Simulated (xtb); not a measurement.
The aim was a calculation of cyclohexanone (C6H10O), singlet, at a GFN2-xTB geometry with xtb with GFN2-xTB.

The xtb input:
```
$ xtb mol.xyz --gfn 2 --chrg 0 --uhf 0 --json

# file mol.xyz
17

O     2.25319886    0.38747361   -0.15059007
C     1.11141593    0.21481818    0.19248471
C     0.10583456    1.33600325    0.31546258
C    -1.14762441    1.02516163   -0.50667753
C    -1.74025140   -0.31820921   -0.09700492
C    -0.71145930   -1.42655699   -0.28893100
C     0.54707611   -1.14425040    0.53574342
H    -0.16716421    1.43383899    1.36918106
H     0.56339300    2.27052471   -0.01264100
H    -1.88087258    1.82167185   -0.36534325
H    -0.88337911    0.99815491   -1.56614608
H    -2.62673309   -0.52931101   -0.69820774
H    -2.04747157   -0.27979996    0.95085283
H    -1.13173332   -2.38929918    0.00864923
H    -0.44034152   -1.49219443   -1.34496861
H     1.30660714   -1.90714075    0.35839349
H     0.47059990   -1.14538513    0.85456649
```

Output, abridged:

```
   ID    Z sym.   atoms
    1    8 O      1
    2    6 C      2-7
    3    1 H      8-17

           -------------------------------------------------
          |                Calculation Setup                |
           -------------------------------------------------

           -------------------------------------------------
          |                 G F N 2 - x T B                 |
           -------------------------------------------------

          ...................................................
          :                      SETUP                      :
          :.................................................:
          :  # basis functions                  38          :
          :  # atomic orbitals                  38          :
          :  # shells                           24          :
          :  # electrons                        40          :
          :  max. iterations                   250          :
          :  Hamiltonian                  GFN2-xTB          :
          :  restarted?                      false          :
          :  GBSA solvation                  false          :
          :  PC potential                    false          :
          :  electronic temp.          300.0000000     K    :
          :  accuracy                    1.0000000          :
          :  -> integral cutoff          0.2500000E+02      :
          :  -> integral neglect         0.1000000E-07      :
          :  -> SCF convergence          0.1000000E-05 Eh   :
          :  -> wf. convergence          0.1000000E-03 e    :
          :  Broyden damping             0.4000000          :
          :  net charge                          0          :
          :  unpaired electrons                  0          :
          ...................................................

 iter      E             dE          RMSdq      gap      omega  full diag
   1    -22.2360537 -0.222361E+02  0.377E+00    4.59       0.0  T
   2    -22.2904646 -0.544109E-01  0.191E+00    3.62       1.0  T
   3    -22.2957594 -0.529475E-02  0.125E+00    4.07       1.0  T
   4    -22.2991151 -0.335575E-02  0.153E-01    3.82       1.0  T
   5    -22.2993130 -0.197832E-03  0.676E-02    3.87       1.0  T
   6    -22.2993262 -0.132604E-04  0.257E-02    3.87       1.0  T
   7    -22.2993266 -0.401834E-06  0.819E-03    3.87       3.0  T
   8    -22.2993268 -0.233126E-06  0.189E-03    3.87      12.8  T
   9    -22.2993269 -0.201122E-08  0.104E-03    3.87      23.3  T
[...]
         :: total energy             -18.667542115130 Eh    ::
[...]

Wiberg/Mayer (AO) data.
largest (>0.10) Wiberg bond orders for each atom

 ---------------------------------------------------------------------------
     #   Z sym  total        # sym  WBO       # sym  WBO       # sym  WBO
 ---------------------------------------------------------------------------
     1   8 O    2.066 --     2 C    1.845
     2   6 C    3.919 --     1 O    1.845     7 C    1.002     3 C    0.986
     3   6 C    3.996 --     4 C    0.990     2 C    0.986     9 H    0.974
                             8 H    0.954
     4   6 C    3.996 --     5 C    1.010     3 C    0.990    11 H    0.978
                            10 H    0.976
     5   6 C    3.998 --     6 C    1.010     4 C    1.010    13 H    0.977
                            12 H    0.974
     6   6 C    3.996 --     5 C    1.010    15 H    0.980    14 H    0.975
                             7 C    0.955
     7   6 C    3.888 --     2 C    1.002     6 C    0.955    16 H    0.945
                            17 H    0.870
     8   1 H    0.997 --     3 C    0.954
     9   1 H    0.997 --     3 C    0.974
    10   1 H    0.999 --     4 C    0.976
    11   1 H    0.998 --     4 C    0.978
    12   1 H    0.999 --     5 C    0.974
    13   1 H    0.998 --     5 C    0.977
    14   1 H    0.999 --     6 C    0.975
    15   1 H    0.999 --     6 C    0.980
    16   1 H    0.996 --     7 C    0.945
    17   1 H    0.947 --     7 C    0.870
 ---------------------------------------------------------------------------

Topologies differ in total number of bonds
Writing topology from bond orders to xtbtopo.mol

molecular dipole:
                 x           y           z       tot (Debye)
 q only:       -1.230      -0.296       0.343
   full:       -1.351      -0.289       0.311       3.599
molecular quadrupole (traceless):
                xx          xy          yy          xz          yz          zz
 q only:       -6.159      -1.835       3.921       1.373      -0.169       2.238
  q+dip:       -7.919      -2.488       4.937       1.071       0.224       2.982
   full:       -7.951      -2.359       4.547       1.716       0.354       3.404

           -------------------------------------------------
          | TOTAL ENERGY              -18.667542115130 Eh   |
          | GRADIENT NORM              17.082935391547 Eh/α |
          | HOMO-LUMO GAP               3.865994141166 eV   |
           -------------------------------------------------

normal termination of xtb
```

Task: Why isn't this the intended calculation, and what should change?

Result: Atom 17 was placed far too close to atom 7. The run ends without an error, but with the wrong result: -18.66754 Eh against -22.01905 Eh for the correct input (3.35 Eh). Signs: gap 3.87 eV in place of 3.83 eV; gradient norm 17.083 Eh/bohr in place of 0.000 Eh/bohr. Mend: move it back to a bonding distance.
```diff
-H     0.47059990   -1.14538513    0.85456649
+H      0.29215540    -1.14803285     1.59848700
```
